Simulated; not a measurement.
Born–Oppenheimer molecular dynamics of H6OSSi3 (11 atoms, charge 0, multiplicity 1). It starts at the highest image of a converged band. Of that band: Neighbouring images differ by up to 1.4 eV, so the band resolves the path poorly. A vibrational analysis at the climbing image gives one clearly imaginary mode, 889i cm⁻¹: a first-order saddle point.

These are results of RKS B3LYP-D4/def2-SVP, not measurements.

```yaml
ensemble: NVE (velocity Verlet)
time_step: 0.5 fs
steps_asked: 200
starting_velocities_drawn_for: 300 K
seed: 2882
```

Frames 5 fs apart, positions in Å.

Velocities at 0.0 fs (Å/ps):

```
O -4.30 -0.88 1.78
Si 0.03 0.97 -2.97
Si -0.72 -1.08 -3.23
Si 2.43 -2.89 0.55
S 0.41 2.12 4.27
H 15.88 26.07 -1.30
H -17.55 12.32 3.67
H 17.11 7.67 12.12
H -4.95 26.69 9.64
H 12.82 -24.85 -17.43
H -16.50 -17.65 -13.26
```

```xyz
11
Properties=species:S:1:pos:R:3 time_fs=0.0 energy_less_start_eV=0.000 T=300
O -1.618 2.053 1.126
Si -0.113 1.540 0.629
Si 0.234 -0.801 0.999
Si 0.923 -1.009 -1.226
S -0.421 0.556 -1.913
H -2.255 1.391 1.425
H 0.273 1.785 -0.938
H 1.116 -1.174 2.146
H -1.095 -1.472 1.149
H 0.660 -2.276 -1.966
H 2.361 -0.650 -1.410
11
Properties=species:S:1:pos:R:3 time_fs=5.0 energy_less_start_eV=0.138 T=183
O -1.630 2.056 1.131
Si -0.114 1.545 0.615
Si 0.233 -0.807 0.984
Si 0.933 -1.026 -1.225
S -0.419 0.567 -1.891
H -2.294 1.398 1.476
H 0.198 1.852 -0.920
H 1.167 -1.128 2.167
H -1.131 -1.352 1.198
H 0.725 -2.345 -2.019
H 2.334 -0.718 -1.476
11
Properties=species:S:1:pos:R:3 time_fs=10.0 energy_less_start_eV=0.181 T=146
O -1.641 2.054 1.136
Si -0.119 1.551 0.603
Si 0.235 -0.809 0.974
Si 0.937 -1.047 -1.229
S -0.417 0.573 -1.871
H -2.256 1.450 1.486
H 0.191 1.949 -0.893
H 1.125 -1.080 2.096
H -1.177 -1.274 1.244
H 0.765 -2.279 -1.979
H 2.418 -0.729 -1.510
11
Properties=species:S:1:pos:R:3 time_fs=15.0 energy_less_start_eV=-0.034 T=331
O -1.638 2.057 1.136
Si -0.132 1.556 0.590
Si 0.236 -0.807 0.962
Si 0.944 -1.062 -1.236
S -0.415 0.575 -1.852
H -2.288 1.392 1.542
H 0.278 2.103 -0.782
H 1.128 -1.091 2.123
H -1.160 -1.226 1.263
H 0.728 -2.326 -1.988
H 2.390 -0.727 -1.450
11
Properties=species:S:1:pos:R:3 time_fs=20.0 energy_less_start_eV=-0.619 T=834
O -1.633 2.057 1.138
Si -0.151 1.556 0.573
Si 0.241 -0.799 0.952
Si 0.946 -1.070 -1.249
S -0.412 0.568 -1.832
H -2.188 1.422 1.524
H 0.461 2.395 -0.495
H 1.124 -1.137 2.179
H -1.147 -1.215 1.260
H 0.665 -2.405 -1.992
H 2.357 -0.716 -1.337
11
Properties=species:S:1:pos:R:3 time_fs=25.0 energy_less_start_eV=-1.333 T=1446
O -1.619 2.068 1.137
Si -0.176 1.545 0.539
Si 0.254 -0.788 0.949
Si 0.937 -1.076 -1.266
S -0.406 0.557 -1.806
H -2.166 1.349 1.563
H 0.688 2.808 0.044
H 1.031 -1.169 2.138
H -1.169 -1.222 1.239
H 0.652 -2.346 -1.901
H 2.432 -0.713 -1.241
11
Properties=species:S:1:pos:R:3 time_fs=30.0 energy_less_start_eV=-1.226 T=1353
O -1.610 2.079 1.141
Si -0.194 1.531 0.486
Si 0.266 -0.774 0.949
Si 0.927 -1.071 -1.277
S -0.399 0.547 -1.774
H -2.106 1.359 1.548
H 0.744 2.955 0.775
H 0.990 -1.226 2.167
H -1.151 -1.219 1.177
H 0.636 -2.387 -1.881
H 2.396 -0.773 -1.220
11
Properties=species:S:1:pos:R:3 time_fs=35.0 energy_less_start_eV=-0.871 T=1049
O -1.606 2.088 1.145
Si -0.200 1.522 0.427
Si 0.277 -0.759 0.953
Si 0.919 -1.062 -1.278
S -0.391 0.545 -1.738
H -2.129 1.374 1.519
H 0.592 2.641 1.311
H 0.996 -1.277 2.221
H -1.134 -1.226 1.084
H 0.605 -2.433 -1.924
H 2.353 -0.843 -1.311
11
Properties=species:S:1:pos:R:3 time_fs=40.0 energy_less_start_eV=-0.503 T=734
O -1.605 2.092 1.144
Si -0.202 1.507 0.381
Si 0.289 -0.746 0.964
Si 0.909 -1.064 -1.271
S -0.385 0.557 -1.702
H -2.258 1.386 1.436
H 0.502 2.174 1.424
H 0.968 -1.267 2.163
H -1.140 -1.272 0.984
H 0.562 -2.296 -1.953
H 2.421 -0.858 -1.506
11
Properties=species:S:1:pos:R:3 time_fs=45.0 energy_less_start_eV=-0.976 T=1140
O -1.613 2.084 1.133
Si -0.214 1.474 0.346
Si 0.296 -0.734 0.974
Si 0.912 -1.069 -1.254
S -0.382 0.585 -1.668
H -2.332 1.502 1.246
H 0.812 2.033 1.341
H 0.994 -1.270 2.163
H -1.083 -1.348 0.898
H 0.437 -2.222 -2.075
H 2.340 -0.842 -1.718
11
Properties=species:S:1:pos:R:3 time_fs=50.0 energy_less_start_eV=-1.228 T=1357
O -1.605 2.077 1.108
Si -0.231 1.429 0.333
Si 0.297 -0.728 0.983
Si 0.922 -1.078 -1.235
S -0.383 0.626 -1.639
H -2.479 1.560 0.999
H 1.148 2.135 0.938
H 1.058 -1.280 2.208
H -0.992 -1.469 0.849
H 0.286 -2.157 -2.174
H 2.190 -0.800 -1.889
11
Properties=species:S:1:pos:R:3 time_fs=55.0 energy_less_start_eV=-1.514 T=1601
O -1.594 2.063 1.070
Si -0.238 1.385 0.339
Si 0.299 -0.732 0.999
Si 0.927 -1.092 -1.223
S -0.388 0.676 -1.617
H -2.403 1.722 0.750
H 1.069 2.255 0.277
H 1.069 -1.233 2.150
H -0.920 -1.622 0.851
H 0.211 -2.017 -2.091
H 2.180 -0.733 -2.021
```

Of the whole run (100 fs, mean temperature of the second half 1230 K): The conserved energy stayed within 0.28 meV per atom of its start (net change -0.02 meV per atom), so the integration is sound. The system heated up, since it started high on the potential surface and ran downhill. A run of 0.1 ps of so small a system gives no equilibrium averages. The orbitals stay closed-shell, which can raise the energy where a bond breaks towards radicals; this wasn't checked here.

Time of the run: 13 min on 2 threads of Arm Neoverse V1, on a shared host, peak memory 0.29 GiB.
